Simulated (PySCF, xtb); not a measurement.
C₂H₉FSi₂, SMILES C[Si@@H](F)C[SiH3].

GFN2-xTB in xtb at its own geometry gives an orbital gap of 5.73 eV and a dipole moment of 2.04 D.

Coordinates come from a TPSSh-D3(BJ)/def2-SVP optimisation. The structure was generated by enumeration; whether it is a known compound was not checked. One conformer was computed; it need not be the lowest.

What does ωB97X/def2-TZVP in PySCF give? (Estimate from the structure and the level; the computed values follow.)

gap 13.47 eV (levels -10.98 and 2.49 eV), dipole 2.40 D.
